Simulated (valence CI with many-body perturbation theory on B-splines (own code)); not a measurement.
**Cm46+: key properties**

Level of theory: relativistic CI+MBPT: four valence electrons over a frozen Dirac-Fock core [Kr] 4d10, a basis of 8 s, 8 p, 9 d, 9 f, 6 g, 3 h, 2 i functions for each j, with the one-electron correlation potential Σ1, the two-electron term Σ2, the three-electron term Σ3, Breit, model QED; selected CI, second order for the rest, scaled by the run's own slope (own B-spline code, finite nucleus).

No measured spectrum was set against this ion. As an estimate, large intervals hold to a few tenths of a per cent, small ones and those within an open d or f shell to about a per cent. Core correlation moves these levels by up to 10000 cm⁻¹, and in measured spectra 5 to 20 % of such shifts remained as error; rates that hang on mixing are uncertain with them. Only levels of the ground parity were solved; by the run's estimate the other parity begins above the list, which can be wrong where configurations are misplaced.

Levels are named by their leading jj configuration (3d3/2^4 stands for four electrons in 3d with j = 3/2), which in mixed levels can hold well under half, so a name can repeat and another be missing.

Rates and lifetimes use the calculated energies. Strong lines usually hold to 10 to 20 %, long lifetimes can be off by a factor of two.

Task: What is the ground level?

Result: (4f5/2^4) J=4, composition 43 % 4f⁴ ⁵I + 38 % 4f⁴ ³H + 8 % 4f⁴ ¹G, g = 0.758.

Task: What is the ionisation energy?

Result: 2345.5 eV; NIST lists 2320 ± 120 eV (theoretical).

Task: Name the longest-lived excited levels whose lifetime is computed, and their main decay.

Result: (4f5/2^4) J=2 at 47912 cm⁻¹ lives 28.3 s, mostly by E2 to (4f5/2^4) J=4; (4f5/2^3 4f7/2) J=8 at 172820 cm⁻¹ lives 478 ms, mostly by M1 to (4f5/2^3 4f7/2) J=7; (4f5/2^4) J=0 at 146470 cm⁻¹ lives 164 ms, mostly by E2 to (4f5/2^4) J=2.

Task: How well does LS coupling describe the low levels?

Result: Among the lowest 20 levels the leading LS term, summed over configurations, holds 42 % on average. For single configurations the figures are 42 % in LS and 93 % in jj coupling. Terms mix most in the J = 5 level at 206070 cm⁻¹, where the leading one holds 25 %.

Time and hardware: the calculation behind this took 3.6 min (wall time) on one thread of Intel Xeon at 2.3 GHz. The host was shared with other jobs, which can slow a run.
